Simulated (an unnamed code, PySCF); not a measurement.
H$_{5}$ClSi$_{2}$, singlet, geometry from GFN2-xTB, with bond 4-1 at 1.4 times its length. Base run: CASSCF(4,4)/6-31G in PySCF.

Input for PySCF:
```python
from pyscf import gto, scf, mcscf
import numpy

mol = gto.Mole()
mol.atom = '''
    Si    1.82701747   -0.15440407    0.34819552
    Si   -0.44739534   -0.56770998    0.40777960
    Cl   -1.44293390    0.74356208   -0.78114365
    H     2.81030377   -1.50419602    1.53877067
    H     2.39343570   -0.27473923   -0.99795491
    H     2.17565656    1.18314507    0.83486795
    H    -1.05172827   -0.42403509    1.73470909
    H    -0.83156221   -1.89678810   -0.07443833
'''
mol.basis = '6-31g'
mol.verbose = 3
mol.build()

mf = scf.RHF(mol)
mf.kernel()
mc = mcscf.CASSCF(mf, 4, 4)
mc.fix_spin_(ss=0.0)
mc.kernel()
occ = numpy.linalg.eigvalsh(mc.fcisolver.make_rdm1(mc.ci, mc.ncas, mc.nelecas))[::-1]
ss = mc.fcisolver.spin_square(mc.ci, mc.ncas, mc.nelecas)[0]
print('natural occupations', occ.round(4), ' <S^2>', round(ss, 4))
```

Programs used: unnamed code, PySCF; a row that names a program was run with it.

The base run was repeated with changes; each row names its change, and settings that it needs were set with it.

```tsv
change	ΔE vs base (mEh)	natural occupations	<S^2> of the state	outcome
base	0.000	1.98 1.92 0.08 0.02	0.00	converged
start = MP2 natural orbitals	0.000	1.98 1.92 0.08 0.02	0.00	converged
active space = 6 electrons, 6 orbitals	…	…	0.00	converged
conv_tol = 1e-5	0.003	1.98 1.92 0.08 0.02	0.00	converged
code = unnamed	-5.663	-	-	converged
active space = 4 electrons, 6 orbitals	…	…	0.00	converged
active space = 8 electrons, 6 orbitals	-	-	-	not converged
active space = 10 electrons, 9 orbitals	…	…	0.00	converged
state_average = 2 states	9.874	-	-	converged
correction = SC-NEVPT2	-137.2	1.98 1.92 0.08 0.02	0.00	converged
code = unnamed; correction = SC-NEVPT2, all electrons	-137.9	-	-	converged
```

Question: Fill in the missing entries.

Answer: 
- active space = 6 electrons, 6 orbitals, ΔE vs base (mEh): -15.492
- active space = 6 electrons, 6 orbitals, natural occupations: 1.98 1.98 1.92 0.08 0.02 0.02
- active space = 4 electrons, 6 orbitals, ΔE vs base (mEh): -3.179
- active space = 4 electrons, 6 orbitals, natural occupations: 1.98 1.92 0.08 0.02 0.00 0.00
- active space = 10 electrons, 9 orbitals, ΔE vs base (mEh): -35.719
- active space = 10 electrons, 9 orbitals, natural occupations: 2.00 1.98 1.98 1.97 1.91 0.09 0.03 0.02 0.02

Active orbitals are taken around the Fermi level unless the row says otherwise; CASSCF can end in different local minima, and two programs can end on different orbitals. State-averaged rows give the lowest state.
